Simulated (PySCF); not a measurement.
# CHO2S (charge 0, multiplicity 2)

Calculation: B3LYP-D3(BJ)/def2-TZVP (PySCF). In this run the drawn structure [O]C(=O)S broke at the C–S bond into CO2 and an SH radical; the values below are for that loosely bound pair.

```
Quantity                                                         Value
-----------------------------  ---------------------------------------
highest occupied spin orbital                                 -7.38 eV
dipole moment                                                   0.82 D
total energy                                              -587.4494 Ha
cost                           about 2.5 core-minutes (a rough figure)
```

```xyz
5

O     -1.7142     1.0605     0.1326
C     -1.3413     0.0432    -0.2788
O     -0.9871    -0.9788    -0.6995
S      1.8836     0.3802     0.9118
H      2.1591    -0.5051    -0.0661
```
Charge 0, spin multiplicity 2.
